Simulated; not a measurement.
Reactions of C2H9OPSi (`CC[SiH](O)P`).

Calculated with an electronic-structure code (gas phase, PBE0-D4/def2-TZVP geometries, no zero-point term in ΔE). CCSD(T)/CBS is the MP2 limit (def2-TZVPP, def2-QZVPP) plus CCSD(T) − MP2 in def2-TZVPP, frozen cores. This one scheme is used for every species. Functionals use def2-TZVPP. For Ge outer-core shells are correlated without core-valence functions, which leaves a few kJ/mol of doubt a bond. Scalar relativity is left out up to krypton. One conformer a species, not always the lowest.

```csv
reaction,HF/CBS(def2) (kcal/mol),ωB97X-V (kcal/mol),PBE0-D4 (kcal/mol),CCSD(T)/CBS(def2) (kcal/mol)
`CC[SiH](O)P` + `C[SiH2][GeH2][OH]` → `C[SiH2][GeH2][PH2]` + `CC[SiH](O)O`,-27.3,-25.0,-25.2,-26.3
`CC[SiH](O)P` + `O[SiH3]` → `CC[SiH2]O` + `[SiH3]OP`,0.5,7.3,10.9,8.6
`CC[SiH](O)P` + `CCC(C)(C)C` → `C[SiH](O)P` + `CCC(C)(C)CC`,-1.4,-2.6,-2.3,-2.6
`CC[SiH](O)P` + `B1C[SiH2]1` → `PB1C[SiH2]1` + `CC[SiH2]O`,-5.5,-3.1,-2.7,-2.0
`CC[SiH](O)P` + `N=CF` → `CC[SiH2]P` + `N=C(O)F`,23.3,22.1,20.7,25.6
`CC[SiH](O)P` + `N[SiH2]F` → `F[SiH2]NP` + `CC[SiH2]O`,5.1,9.9,12.5,10.8
`CC[SiH](O)P` + `OCS[SiH3]` → `OCSP` + `CC[SiH](O)[SiH3]`,16.5,16.0,15.6,16.8
`CC[SiH](O)P` + `[NH2][Al]([OH])[SiH3]` → `C[O][Al]([NH2])[SiH3]` + `C[SiH](O)P`,7.3,9.7,10.5,11.6
`CC[SiH](O)P` + `O[SiH](O)[SiH3]` → `CC[SiH](O)O` + `O[SiH]([SiH3])P`,-4.4,-3.4,-3.6,-3.5
`CC[SiH](O)P` + `N[SiH3]` → `[SiH3]NP` + `CC[SiH2]O`,3.5,8.2,10.8,9.2
```

Largest T1 diagnostic: 0.017, for `PB1C[SiH2]1`.

Wall times of runs on species here (5 to 23 atoms): PBE0-D4/def2-TZVPP single point (26 runs), 0.6 to 17 s each on 2 to 4 threads, plus one NVIDIA H100 GPU for 3 of the runs; PBE0-D4/def2-TZVP vibrational analysis (18 runs), 15 s to 5.6 min each on 2 to 4 threads, plus one NVIDIA H100 GPU for one of the runs. They ran on various AMD EPYC, Arm Neoverse and Intel Xeon processors (where recorded). Some hosts and some GPUs were shared, and the program was a development build.
